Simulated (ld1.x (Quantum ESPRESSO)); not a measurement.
## Building the PAW potential for gallium (Ga) (revPBE, scalar-relativistic).

The input file (ld1.x (Quantum ESPRESSO) 7.5):

```
&input
   title='Ga', zed=31., rel=1, dft='REVPBE', iswitch=3,
   config='[Ar] 3d10 4s2 4p1',
   nld=3, rlderiv=1.35, eminld=-13.0, emaxld=5.0, deld=0.04
 /
 &inputp
   pseudotype=3, lpaw=.true., tm=.true., lloc=-2, rcloc=0.65,
   nlcc=.true., new_core_ps=.true.,
   which_augfun='BESSEL', rmatch_augfun=0.40,
   file_pseudopw='Ga.UPF', file_wfcaegen='ae.wfc', file_wfcncgen='nc.wfc', file_beta='beta', file_chi='chi', file_wfcusgen='us.wfc'
 /
6
3S  1  0   2.00   0.00  0.90  1.25  0.0
4S  2  0   2.00   0.00  0.90  1.25  0.0
3P  2  1   6.00   0.00  0.95  0.95  0.0
4P  3  1   1.00   0.00  0.95  0.95  0.0
3D  3  2  10.00   0.00  0.55  0.80  0.0
3D  3  2   0.00  -1.00  0.55  0.80  0.0
 &test
   configts(1)='3s2 3p6 3d10 4s2 4p1'
 /
```

Command:

```bash
ld1.x < Ga.in > Ga.out
```

The program printed (shortened: banner, matrices, multipoles, cross overlaps and the repeated all-electron block are left out):

```
[... start of the log left out ...]

     s(1S/1S) =  1.000000  <r> =   0.0486  <r2> =    0.0032  r(max) =   0.0319
     s(2S/2S) =  1.000000  <r> =   0.2178  <r2> =    0.0560  r(max) =   0.1833
     s(2P/2P) =  1.000000  <r> =   0.1907  <r2> =    0.0446  r(max) =   0.1464
     s(3S/3S) =  1.000000  <r> =   0.6517  <r2> =    0.4904  r(max) =   0.5647
     s(3P/3P) =  1.000000  <r> =   0.6791  <r2> =    0.5440  r(max) =   0.5647
     s(3D/3D) =  1.000000  <r> =   0.8102  <r2> =    0.8620  r(max) =   0.5305
     s(4S/4S) =  1.000000  <r> =   2.3452  <r2> =    6.4035  r(max) =   1.8984
     s(4P/4P) =  1.000000  <r> =   3.4428  <r2> =   14.4302  r(max) =   2.5307

     ------------------------ End of All-electron run ------------------------

     --------------------- Generating PAW atomic setup --------------------

      Generating local potential from pseudized AE potential:
      Matching radius rcloc =   0.6500
      Enforcing V''(0)=0 (lloc=-2)

      Local pseudo, rcloc= 0.648 Estimated cut-off energy=    73.68 Ry

      Computing core charge for nlcc:

       r > 0.29 : true rho core
      Core charge pseudized with two Bessel functions
      Integrated core pseudo-charge :   7.73
      Wfc-us  3S rcutus= 1.241  Estimated cut-off energy=    36.33 Ry
      Wfc-us  4S rcutus= 1.241  Estimated cut-off energy=    75.06 Ry
      Wfc-us  3D rcutus= 0.791  Estimated cut-off energy=   181.76 Ry
      Wfc-us  3D rcutus= 0.791  Estimated cut-off energy=   183.23 Ry

 %%%%%%%%%%%%%%%%%%%%%%%%%%%%%%%%%%%%%%%%%%%%%%%%%%%%%%%%%%%%%%%%%%%%%%%%%%%%%%
     Error in routine invmat (3):
     error in DGETRF
 %%%%%%%%%%%%%%%%%%%%%%%%%%%%%%%%%%%%%%%%%%%%%%%%%%%%%%%%%%%%%%%%%%%%%%%%%%%%%%

     stopping ...
```

The run stopped because a PAW channel has rcut = rcutus, so it is not pseudised and its block of the matrix B = ⟨φ|χ⟩ is zero.

The run took about 0.59 s on one core of a shared server CPU.
